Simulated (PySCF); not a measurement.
## How many f electrons in PaP?

Unrestricted PBE0; basis Pa ANO-RCC-VDZP, P ANO-RCC-VDZP; spin-free X2C with a Gaussian nucleus; PySCF 2.14. The search starts from ions with several 5f fillings and holds each by maximum overlap.

The lowest solution has 2Ms+1 = 3, about 1.4 5f electrons, near 2.32 Å.

The lowest solution of each spin and filling, followed along the bond (rough minima from three points):

```csv
2Ms+1,5f population,⟨S²⟩ at the start,R at minimum (Å),Te (eV)
3,1.45,2.03,2.32,0.00
1,1.44,1.02,2.32,0.14
3,1.79,2.08,2.40,0.55
1,1.64,1.06,2.38,0.95
```

Solutions at the starting distance of 2.392 Å, counted from the lowest; the search is not exhaustive:

```json
{"2Ms+1": "3", "5f population": "1.45", "E (eV)": "0.00", "⟨S²⟩": "2.03", "⟨Lz²⟩": "9.0", "μ (D)": "-6.08"}
{"2Ms+1": "3", "5f population": "1.42", "E (eV)": "0.08", "⟨S²⟩": "2.07", "⟨Lz²⟩": "4.0", "μ (D)": "-6.13"}
{"2Ms+1": "1", "5f population": "1.44", "E (eV)": "0.14", "⟨S²⟩": "1.02", "⟨Lz²⟩": "9.0", "μ (D)": "-6.07"}
{"2Ms+1": "1", "5f population": "1.42", "E (eV)": "0.21", "⟨S²⟩": "1.01", "⟨Lz²⟩": "4.0", "μ (D)": "-6.16"}
{"2Ms+1": "3", "5f population": "1.38", "E (eV)": "0.28", "⟨S²⟩": "2.03", "⟨Lz²⟩": "0.0", "μ (D)": "-6.00"}
{"2Ms+1": "3", "5f population": "1.79", "E (eV)": "0.50", "⟨S²⟩": "2.08", "⟨Lz²⟩": "11.2", "μ (D)": "-6.83"}
{"2Ms+1": "3", "5f population": "1.78", "E (eV)": "0.56", "⟨S²⟩": "2.08", "⟨Lz²⟩": "10.0", "μ (D)": "-6.79"}
{"2Ms+1": "3", "5f population": "2.03", "E (eV)": "0.62", "⟨S²⟩": "2.08", "⟨Lz²⟩": "9.2", "μ (D)": "-6.72"}
{"2Ms+1": "3", "5f population": "2.04", "E (eV)": "0.64", "⟨S²⟩": "2.07", "⟨Lz²⟩": "10.0", "μ (D)": "-6.77"}
{"2Ms+1": "1", "5f population": "1.64", "E (eV)": "0.90", "⟨S²⟩": "1.06", "⟨Lz²⟩": "10.7", "μ (D)": "-6.78"}
{"2Ms+1": "5", "5f population": "1.85", "E (eV)": "0.92", "⟨S²⟩": "6.03", "⟨Lz²⟩": "6.9", "μ (D)": "-4.64"}
{"2Ms+1": "5", "5f population": "1.74", "E (eV)": "0.99", "⟨S²⟩": "6.01", "⟨Lz²⟩": "10.8", "μ (D)": "-4.84"}
```

Partly filled real f orbitals mix terms, so no term symbols are given. A population far from a whole number shows f orbitals mixing with d and ligand orbitals, not a clean configuration. A positive dipole means Pa(−)P(+).

Spin–orbit coupling is left out, which matters for elements this heavy, above all for dissociation energies. The state is the lowest single determinant that the PBE0 search found; with open d or f shells the true ground state can be another one.

A run of the PySCF calculation behind this (2 atoms in its input) took 9.8 min of wall time on 2 threads of Arm Neoverse V1. The host was shared, so the time is rough.
